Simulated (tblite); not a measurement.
C₄H₄FN₂ (doublet state).
Atom-mapped SMILES: `[N:1]#[C:2]/[CH:3]=[N:4]\[CH2:5][CH:6][F:7]` (hydrogens: H8 on C3; H9, H10 on C5; H11 on C6)

Cartesian coordinates in Å at the GFN2-xTB level; atoms count from 1:
```xyz
11
C4H4FN2 angstrom
N      1.7758    2.2576    0.1356
C      1.6523    1.1201    0.2349
C      1.4676   -0.2809    0.3588
N      0.4930   -0.9613   -0.0865
C     -0.6205   -0.3332   -0.7578
C     -1.6163   -0.0903    0.2991
F     -2.6315   -0.9439    0.4354
H      2.2419   -0.8142    0.9006
H     -0.3353    0.6113   -1.2470
H     -1.0140   -1.0414   -1.4892
H     -1.4075    0.4789    1.1903
```

Calculated harmonic vibrations of the isolated species, GFN2-xTB (tblite), most abundant isotopes, no scaling. The method is semi-empirical: single wavenumbers can be off by several per cent or more. One conformer, not necessarily the lowest. Open shells enter through the occupations alone, without spin polarisation, and single modes of such species can be off by tens of per cent.

Harmonic wavenumbers (cm⁻¹): 46.4, 67.5, 141.7, 205.4, 304.1, 361.1, 399.8, 508.6, 559.2, 664.5, 823.5, 925.5, 939.1, 996.5, 1081.9, 1164.0, 1172.1, 1237.7, 1263.3, 1319.5, 1415.0, 1619.2, 2336.7, 2847.0, 2994.1, 3019.7, 3100.2.

A = 6443, B = 1398, C = 1255 MHz; mass 99.036 u (most abundant isotopes); point group C1, symmetry number 1; spin multiplicity 2.

**Question.** Zero-point energy?

**Answer.** ½Σν̃ = 15757 cm⁻¹ = 45.05 kcal/mol.

**Question.** Entropy at 273.15 K, 1 bar (ideal gas, RRHO, classical rotation)?

**Answer.** Translation 39.28, rotation 27.48, vibration 18.26, spin (R ln 2) 1.38: S = 86.4 cal/(mol K).

**Question.** And Cp and H(273.15 K) − H(0)?

**Answer.** Cp = 25.47 cal/(mol K), of which vibrations give 17.52 (their classical limit is 27 R = 53.7); H(273.15 K) − H(0) = 4.71 kcal/mol without the zero-point energy, 2.54 from vibrations.

**Question.** Which modes carry the vibrational entropy at 273.15 K?

**Answer.** 46.4 cm⁻¹: 4.79; 67.5 cm⁻¹: 4.05; 141.7 cm⁻¹: 2.61; 205.4 cm⁻¹: 1.92; 304.1 cm⁻¹: 1.25; 361.1 cm⁻¹: 0.98 cal/(mol K); the other 21 give 2.64 together.

**Question.** Blend soft modes into free rotors: weight 1/[1 + (100 cm⁻¹/ν̃)⁴] for the oscillator and the rest for a rotor with moment μB/(μ + B), μ = h/(8π²ν), B = 10⁻⁴⁴ kg m². What vibrational entropy results?

**Answer.** 16.29 cal/(mol K) in place of 18.26, which changes −T·S at 273.15 K by +0.54 kcal/mol.

Hindered rotation and anharmonicity are outside this model. Other conformers, if any are populated, would add a mixing term that is left out. The structure is chiral; the term R ln 2 for an equal mix with its mirror image is left out.

Run time: the GFN2-xTB harmonic vibrations run behind this (11 atoms in its input) took 0.23 s on one thread of Arm Neoverse V1, with a peak memory of 0.16 GiB. The host was shared with other jobs, which can slow a run.
